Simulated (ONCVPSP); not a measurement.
## nobelium: excitation energies, all-electron against ONCV

ONCVPSP 4.0.1 input, shortened (lines: element, Z, core and valence counts, functional; n l f; lmax; l rc ep ncon nbas qcut; lloc lpopt rc5 dvloc0; l nproj debl; icmod fcfact rcfact), PBE, scalar-relativistic:

```
  No 102.00   16    3        4      upf
    1    0    2.00
    2    0    2.00
    2    1    6.00
    3    0    2.00
    3    1    6.00
    3    2   10.00
    4    0    2.00
    4    1    6.00
    4    2   10.00
    4    3   14.00
    5    0    2.00
    5    1    6.00
    5    2   10.00
    5    3   13.00
    6    0    2.00
    6    1    6.00
    6    2    1.00
    7    0    1.75
    7    1    0.25
    2
    0    3.10    0.00    3    6    1.70
    1    4.00    0.00    4    8    2.40
    2    3.45    0.00    3    8    4.00
    4    4    2.10    0.00
    0    3    2.10
    1    2    2.00
    2    1    3.10
    3    1.75    1.65
```

Energies are relative to the spin-unpolarised reference configuration 6d1 7s1.75 7p0.25; without spin polarisation the order of configurations can differ from experiment.

```json
{"valence configuration": "6d1 7s2 7p0", "charge": "0", "ΔE all-electron (eV)": "-1.005", "error AE − PS (meV)": "-2.0"}
{"valence configuration": "6d1 7s1 7p0", "charge": "+1", "ΔE all-electron (eV)": "6.853", "error AE − PS (meV)": "-53"}
{"valence configuration": "6d1 7s0 7p0", "charge": "+2", "ΔE all-electron (eV)": "20.841", "error AE − PS (meV)": "-264"}
{"valence configuration": "6d2 7s0 7p0", "charge": "+1", "ΔE all-electron (eV)": "10.292", "error AE − PS (meV)": "-22"}
```

Levels in the configuration 6d1 7s2 7p0:

```json
{"level": "6d", "all-electron (eV)": "-1.399", "pseudo (eV)": "-1.385"}
{"level": "7s", "all-electron (eV)": "-5.082", "pseudo (eV)": "-5.072"}
```

Note: ghosts flagged at negative energy: d at -2.77 eV; GHOST(+) flagged for p at 49.4 eV, s at 105.3 eV. A true bound ghost makes a file unfit for plane-wave use.

Timing: the ONCVPSP run behind this took 5 s of wall time on one thread (processor not recorded).
